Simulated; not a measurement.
Cost and result for the atomization energy of `NC[SiH](O)Br` (11 atoms, 10 bonds).

```xyz
11

N     1.299    0.548   -1.078
C     0.723    0.784    0.244
Si   -0.819   -0.211    0.607
O    -0.395   -1.785    0.430
Br   -2.380    0.309   -0.909
H     0.634    0.803   -1.799
H     1.493   -0.439   -1.202
H     0.508    1.850    0.362
H     1.473    0.548    1.008
H    -1.448    0.042    1.928
H    -1.087   -2.448    0.410
```

The species carries charge 0 and has multiplicity 1. Correlated methods include outer-core shells of Br, which these sets cover unevenly. Scalar relativity is left out up to krypton. The structure was optimised at the PBE0-D4/def2-TZVP level. It is one conformer, not always the lowest. Program: an electronic-structure code. Hardware: A = 2 threads of an AMD EPYC 7R13 on a shared host; B = 2 threads of an AMD EPYC 7R13 on a shared host and a share of an NVIDIA H100 80 GB. Times are those of one run each, without the atoms' runs, and a repeat can differ threefold. Electronic energies, without spin–orbit coupling; frozen cores. CCSD(T)/CBS adds CCSD(T) − MP2 in def2-TZVPP to the MP2 limit, and its time is that of the two runs behind it. T1 = 0.009. With those shells the extrapolation isn't a true limit. B3LYP takes the VWN-RPA correlation (the form of Gaussian; ORCA's B3LYP/G).

CCSD(T)/CBS is a level of theory with its own doubt, some kJ/mol a heavy atom from the limit and from the frozen cores, so smaller differences don't rank the functionals.

| level | functions | wall time | atomization (kJ/mol) | difference from CCSD(T)/CBS | per bond |
| --- | --- | --- | --- | --- | --- |
| CCSD(T)/def2-TZVPP [B] | 267 | 3.6 s | 3801.8 | -127.8 | -12.8 |
| MP2/def2-QZVPP [B] | 510 | 4.2 s | 3946.0 | 16.4 | 1.6 |
| PBE-D4/def2-TZVPP (with forces) [A] | 267 | 4.7 s | 3977.2 | 47.6 | 4.8 |
| PBE0-D4/def2-TZVPP [A] | 267 | 6.5 s | 3903.9 | -25.7 | -2.6 |
| CCSD(T)/CBS(def2) | – | 7.8 s | 3929.6 | 0.0 | 0.0 |
| r2SCAN-D4/def2-TZVPP (with forces) [A] | 267 | 8.5 s | 3913.5 | -16.1 | -1.6 |
| B3LYP-D4/def2-TZVPP (with forces) [A] | 267 | 10 s | 3906.2 | -23.4 | -2.3 |
| B2PLYP/def2-TZVPP [A] | 267 | 12 s | 3862.1 | -67.5 | -6.7 |
| ωB97X-V/def2-TZVPP [A] | 267 | 14 s | 3927.8 | -1.8 | -0.2 |
| ωB97M-V/def2-TZVPP (with forces) [A] | 267 | 20 s | 3925.7 | -3.9 | -0.4 |

The D4 term adds +42.0 kJ/mol with B3LYP and +22.1 kJ/mol with PBE0; it sums over pairs of atoms, weighted by their polarisabilities, and B3LYP, whose exchange is more repulsive, gets the larger term. In def2-TZVPP, CCSD(T) changes the Hartree–Fock value by +1038.6 kJ/mol (the triples alone add +59.9 kJ/mol) and MP2 changes it by +1107.2 kJ/mol; breaking electron pairs costs correlation energy, which Hartree–Fock lacks. From PBE to PBE0 (25 % exact exchange), in def2-TZVPP and without D4, the atomization energy moves by −69.5 kJ/mol: exact exchange takes away binding that semilocal exchange gives to molecules.
